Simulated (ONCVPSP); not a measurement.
thorium, ONCV: configuration errors across variants

| Item | Value |
| --- | --- |
| Element | thorium |
| Generator | ONCVPSP 4.0.1 |
| Type | optimised norm-conserving Vanderbilt (ONCV) |
| Functional | PBE |
| Relativity | scalar-relativistic |
| Frozen core | [Xe] 4f14 5d10 |
| Valence charge | 12 |
| Reference configuration | 6s2 6p6 6d3 7s1 |
| Partial waves | 6s+7s: rc 2.45 bohr, ncon 3, nbas 7, qcut 4.8 1/bohr, 2 projectors; 6p: rc 1.95 bohr, ncon 3, nbas 6, qcut 4.6 1/bohr, 2 projectors, debl 2.5 Ha; 6d: rc 4.00 bohr, ncon 3, nbas 7, qcut 3.4 1/bohr, 3 projectors, debl 2.5 Ha; f scattering state at 0.44 Ha: rc 3.85 bohr, ncon 4, nbas 8, qcut 3.3 1/bohr, 2 projectors, debl 1.5 Ha |
| Local potential | polynomial inside 1.75 bohr (lpopt 5, dvloc0 0 Ha) |
| Core correction | none |

In the f channel the program set the typed energies aside and used -0.104, 1.396 Ha.

All-electron excitation energies from the reference (eV): (1) 6s2 6p6 6d2 7s2 -1.418; (2) 6s2 6p6 6d2 7s1 5.468; (3) 6s2 6p6 6d2 7s0 17.652; (4) 5f1 6s2 6p6 6d1 7s2 -1.235.

2 further variants failed, have other tests or too few solved ones, and are left out.

Errors AE − PS in meV (a dash: test not solved or not reliable):

| change | (1) | (2) | (3) | (4) | bound ghosts | GHOST(+) flags above zero |
| --- | --- | --- | --- | --- | --- | --- |
| base | +2.3 | +5.6 | +4.6 | +593 | none | s, p, d, f |
| core correction Teter function, fcfact 5, rcfact 1.25 | +1.4 | +5.6 | +3.6 | +593 | none | s, p, d, f |
| local potential polynomial inside 1.70 bohr (lpopt 1, dvloc0 -1 Ha) | +2.3 | +5.6 | +4.6 | +593 | none | s, p |
| all radii scaled by about 1.22 (s 3.00, p 2.38, d 4.88, f 4.70 bohr); local potential polynomial inside 2.14 bohr (lpopt 5, dvloc0 0 Ha) | +1.5 | -72 | -316 | +596 | none | s, d |
| p: debl 1.1 | +2.3 | +5.6 | +4.6 | +593 | none | s, p, d, f |
| p: rc 2.72 | +2.2 | +5.4 | +4.7 | +593 | none | s, p, d, f |
| f: nbas 7 | +2.3 | +5.6 | +4.6 | +593 | none | s, p, d |
| p: qcut 2.7 | +1.6 | +5.4 | +4.5 | +593 | none | s, p, d, f |
| d: qcut 2.2 | +21 | -33 | -221 | +574 | none | s, p, d, f |

(1) Give the same row for: local potential polynomial inside 1.75 bohr (lpopt 5, dvloc0 9.5 Ha).

Results:

(1) +2.3, +5.4, +4.2, +593; bound ghosts: none; GHOST(+) flags above zero: d.

Cost: 9 timed runs behind this took 8.4 to 9.6 s of wall time each (median 8.5 s), on one thread (processor not recorded).
